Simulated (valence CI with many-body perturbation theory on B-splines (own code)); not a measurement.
**Rn LIV: key properties**

Calculated by relativistic CI+MBPT: five valence electrons over a frozen Dirac-Fock core [Ar] 3d10, a basis of 9 s, 9 p, 8 d, 6 f, 3 g, 1 h functions for each j, with the one-electron correlation potential Σ1 (screened to all orders), the two-electron term Σ2, the three-electron term Σ3, Breit, model QED; selected single and double excitations, second order for the rest, scaled by the run's own slope (own B-spline code, finite nucleus).

No measured spectrum was set against this ion. As an estimate, large intervals hold to a few tenths of a per cent, small ones and those within an open d or f shell to about a per cent. Among the levels kept, up to 670 cm⁻¹ of a level comes from second order outside the variational space, and about a tenth of that is noise between levels of different J, which matters for small intervals.

Levels are named by their leading jj configuration (3d3/2^4 stands for four electrons in 3d with j = 3/2), which in mixed levels can hold well under half, so a name can repeat and another be missing.

Rates and lifetimes use the calculated energies. Strong lines usually hold to 10 to 20 %, long lifetimes can be off by a factor of two.

Question: What is the ground level?

Answer: (4s^2 4p1/2^2 4p3/2) J=3/2, composition 48 % 4s²4p³ ²P° + 27 % 4s²4p³ ²D° + 24 % 4s²4p³ ⁴S°, g = 1.345.

Question: Among levels below 4519.0 × 10³ cm⁻¹, which E1 lines absorb most strongly from the ground level?

Answer: to (4s^2 4p1/2 4p3/2 4d3/2) J=5/2 at 2.896 nm, f = 0.778; to (4s^2 4p1/2 4p3/2 4d3/2) J=3/2 at 2.881 nm, f = 0.690; to (4s 4p1/2^2 4p3/2^2) J=3/2 at 3.459 nm, f = 0.294.

Question: What are the static dipole polarisabilities of the lowest levels?

Answer: (4s^2 4p1/2^2 4p3/2) J=3/2 0.0150 (tensor 0.00088) bohr³, of which the core gives 0.000976.

Question: Where does the other parity begin?

Answer: At (4s^2 4p1/2^2 4d3/2) J=3/2, 1594.1 × 10³ cm⁻¹.

Question: What is the ionisation energy?

Answer: 3151.1 eV; NIST lists 3149 ± 5 eV (theoretical).

Question: Name the longest-lived excited levels whose lifetime is computed, and their main decay.

Answer: (4s^2 4p1/2 4p3/2 4d5/2) J=9/2 at 3671.2 × 10³ cm⁻¹ lives 304 ns, mostly by E2 to (4s^2 4p1/2^2 4d5/2) J=5/2; (4s^2 4p1/2 4p3/2^2) J=5/2 at 1719.4 × 10³ cm⁻¹ lives 48.8 ns, mostly by M1 to (4s^2 4p1/2^2 4p3/2) J=3/2; (4s^2 4p1/2 4p3/2^2) J=1/2 at 1788.5 × 10³ cm⁻¹ lives 18.9 ns, mostly by M1 to (4s^2 4p1/2^2 4p3/2) J=3/2.

Question: How well does LS coupling describe the low levels?

Answer: Among the lowest 20 levels the leading LS term, summed over configurations, holds 55 % on average. For single configurations the figures are 54 % in LS and 97 % in jj coupling. Terms mix most in the J = 5/2 level at 2024.6 × 10³ cm⁻¹, where the leading one holds 34 %.

The run behind this took 79 s (wall time) on one thread of Arm Neoverse V1. The host was shared, so the time is rough.
